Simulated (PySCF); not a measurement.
# Assigning NMR signals

Molfile (atoms numbered from 1):
```
C6H11FOSi
     RDKit          3D

 20 19  0  0  0  0  0  0  0  0999 V2000
   -1.6125   -0.9892    0.9268 C   0  0  0  0  0  0  0  0  0  0  0  0
   -1.3503   -0.2366   -0.1372 C   0  0  0  0  0  0  0  0  0  0  0  0
   -2.4283    0.1570   -1.1006 C   0  0  0  0  0  0  0  0  0  0  0  0
    0.3583    0.4692   -0.5200 Si  0  0  1  0  0  4  0  0  0  0  0  0
    0.2518    2.3958   -0.4542 C   0  0  0  0  0  0  0  0  0  0  0  0
   -0.7015    3.0151   -0.8532 O   0  0  0  0  0  0  0  0  0  0  0  0
    1.6909   -0.0541    0.7669 C   0  0  1  0  0  0  0  0  0  0  0  0
    2.2208   -1.4627    0.5687 C   0  0  0  0  0  0  0  0  0  0  0  0
    2.7555    0.8413    0.6390 F   0  0  0  0  0  0  0  0  0  0  0  0
   -0.8523   -1.2733    1.6349 H   0  0  0  0  0  0  0  0  0  0  0  0
   -2.6080   -1.3520    1.1341 H   0  0  0  0  0  0  0  0  0  0  0  0
   -2.4726    1.2417   -1.1796 H   0  0  0  0  0  0  0  0  0  0  0  0
   -2.2066   -0.2331   -2.0924 H   0  0  0  0  0  0  0  0  0  0  0  0
   -3.3988   -0.2178   -0.7833 H   0  0  0  0  0  0  0  0  0  0  0  0
    0.8335    0.1160   -1.8657 H   0  0  0  0  0  0  0  0  0  0  0  0
    1.1194    2.9465   -0.0358 H   0  0  0  0  0  0  0  0  0  0  0  0
    1.3480    0.0748    1.8005 H   0  0  0  0  0  0  0  0  0  0  0  0
    2.9857   -1.6954    1.3072 H   0  0  0  0  0  0  0  0  0  0  0  0
    2.6568   -1.5596   -0.4221 H   0  0  0  0  0  0  0  0  0  0  0  0
    1.4052   -2.1732    0.6629 H   0  0  0  0  0  0  0  0  0  0  0  0
  1  2  2  0
  2  3  1  0
  2  4  1  0
  4  5  1  0
  5  6  2  0
  4  7  1  0
  7  8  1  0
  7  9  1  0
  1 10  1  0
  1 11  1  0
  3 12  1  0
  3 13  1  0
  3 14  1  0
  4 15  1  6
  5 16  1  0
  7 17  1  1
  8 18  1  0
  8 19  1  0
  8 20  1  0
M  END
```

- geometry from GFN2-xTB
- shielding tensors at PBE0/pcSseg-1 (GIAO)
- run in PySCF 2.14
- no solvent, no relativistic terms, rapidly exchanging positions averaged, single conformer

Shifts are taken against calculated references (same method and geometry level): TMS for 13C and 1H.

Task: Assign these signals to the numbered atoms. 13C{1H} NMR (computed): δ 248.5 (CH), 150.0 (C), 133.9 (CH2), 86.9 (CH), 27.6 (CH3), 22.4 (CH3).

Result: 
248.5 → C5, carbonyl carbon
150.0 → C2, fully substituted alkene carbon: an sp2 carbon of a C=C bond
133.9 → C1, terminal =CH2 carbon: as expected for a trigonal carbon in a double bond
86.9 → C7, sp3 CH bonded to F and Si: the inductive effect lowers its shielding
27.6 → C3, allylic methyl carbon: aliphatic region, no heteroatom directly attached
22.4 → C8, methyl carbon: aliphatic region, no heteroatom directly attached

Task: Assign these signals to the numbered atoms. 1H NMR (300 MHz, computed): δ 12.53 (m, 1H), 6.06 (br s, 1H), 5.47 (m, 1H), 5.21 (br s, 1H), 4.26 (m, 1H), 2.22 (s, 3H), 1.71 (m, 3H).

Result: 
12.53 → H16, hydrogen on a carbonyl carbon
6.06 → H11, hydrogen on a terminal =CH2 carbon: olefinic region
5.47 → H17, hydrogen on an sp3 CH bonded to F and Si: its carbon carries F, which withdraws density
5.21 → H10, hydrogen on a terminal =CH2 carbon: a vinylic proton, deshielded by the sp2 carbon and the C=C anisotropy
4.26 → H15, hydrogen on a silicon bonded to 3 C
2.22 → H12/H13/H14, hydrogen on an allylic methyl carbon: allylic position
1.71 → H18/H19/H20, hydrogen on a methyl carbon

Splittings by 19F in the carbon and heteronuclear signals aren't shown, as no couplings were computed. Shifts are as computed. Against solution values, carbons near 30 ppm lie about +3 ppm off and those near 130 ppm about +5 ppm. Of 1309 compounds with measured shifts, 239 miss one by over three times the rms of a fit or turn the order of signals round; such compounds aren't used in these exercises. No couplings were computed; multiplicities are counted from neighbouring protons, with m where these are inequivalent, close in shift, in a saturated or five-membered ring or joined by F or P, and br s for small geminal =CH2 splittings.

The PBE0/pcSseg-1 NMR shielding run behind this (20 atoms in its input) took 80 s on one thread of Arm Neoverse N1, with a peak memory of 1 GiB. The host was shared with other jobs.
